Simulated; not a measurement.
C2H3AlN, SMILES `[C-]#[N+][Al-][CH3]` (excited triplet) (charge -1, multiplicity 3). This triplet is an excited state, 1.21 eV above the relaxed singlet at the level frozen-core CCSD(T)/aug-cc-pVTZ // PBE0-D3(BJ)/def2-TZVPD.

Cartesian coordinates (Å):
```xyz
7

C      2.9878    -0.2052     0.9299
N      2.0222    -0.3941     0.2938
Al     0.4890    -0.7157    -0.7495
C     -1.1386     0.1892     0.0034
H     -1.3652    -0.1777     1.0101
H     -0.9964     1.2738     0.0566
H     -2.0099    -0.0052    -0.6300
```
Charge -1, spin multiplicity 3.

Question: Give the natural occupations of the active orbitals, the CASSCF energy and the corrected energy for the program with frozen-core fic-MRCISD+Q@CASSCF(6e,6o)/aug-cc-pVTZ // PBE0-D3(BJ)/def2-TZVPD.

Answer: 
```
Property                                             Result
-----------------------  ----------------------------------
natural occupations      1.95, 1.95, 1.00, 1.00, 0.05, 0.05
CASSCF energy                                  -373.9773 Ha
corrected energy                               -374.5183 Ha
weight of the reference                               0.873
```
